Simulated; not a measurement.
Born–Oppenheimer molecular dynamics of CH₄OS₂Si (9 atoms, charge 0, multiplicity 1). It starts from a relaxed structure.

Computed with UKS B3LYP-D4/STO-3G.

| Quantity | Value |
| --- | --- |
| ensemble | NVE (velocity Verlet) |
| time step | 1 fs |
| steps asked | 150 |
| starting velocities drawn for | 300 K |
| masses | H 10 u |
| seed | 25539 |

First frame:

```xyz
9
Properties=species:S:1:pos:R:3
S -0.472 2.370 0.556
S 1.462 1.564 0.247
Si 0.954 -0.472 -0.149
C -0.645 -1.201 0.300
O -0.429 -0.803 -1.145
H -0.703 2.687 -0.755
H 2.127 -1.297 -0.351
H -0.785 -2.285 0.460
H -1.421 -0.610 0.820
```

How far do the bonds stretch over the last three quarters of this one trajectory? (Pairs bonded in most of those frames.)


```json
{"bond": "S1–S2", "mean (Å)": "2.119", "spread (Å)": "0.003", "shortest": "2.11", "longest": "2.13"}
{"bond": "S1–H6", "mean (Å)": "1.368", "spread (Å)": "0.006", "shortest": "1.36", "longest": "1.38"}
{"bond": "S2–Si3", "mean (Å)": "2.138", "spread (Å)": "0.022", "shortest": "2.09", "longest": "2.17"}
{"bond": "Si3–C4", "mean (Å)": "1.819", "spread (Å)": "0.019", "shortest": "1.79", "longest": "1.86"}
{"bond": "Si3–O5", "mean (Å)": "1.737", "spread (Å)": "0.012", "shortest": "1.71", "longest": "1.76"}
{"bond": "Si3–H7", "mean (Å)": "1.446", "spread (Å)": "0.024", "shortest": "1.41", "longest": "1.48"}
{"bond": "C4–O5", "mean (Å)": "1.516", "spread (Å)": "0.027", "shortest": "1.47", "longest": "1.57"}
{"bond": "C4–H8", "mean (Å)": "1.108", "spread (Å)": "0.017", "shortest": "1.08", "longest": "1.13"}
{"bond": "C4–H9", "mean (Å)": "1.107", "spread (Å)": "0.017", "shortest": "1.08", "longest": "1.14"}
```

Mean temperature of the second half: 144 K. The conserved energy stayed within 0.11 meV per atom of its start (net change 0.029 meV per atom), so the integration is sound. The temperature averaged 0.48 of the 300 K drawn at the start: a run that starts near a minimum puts about half its kinetic energy into the potential. A run of 0.15 ps of so small a system gives no equilibrium averages. Limits of this set-up: minimal basis.

Run time: 7.6 min on 1 CPU thread of a shared host.
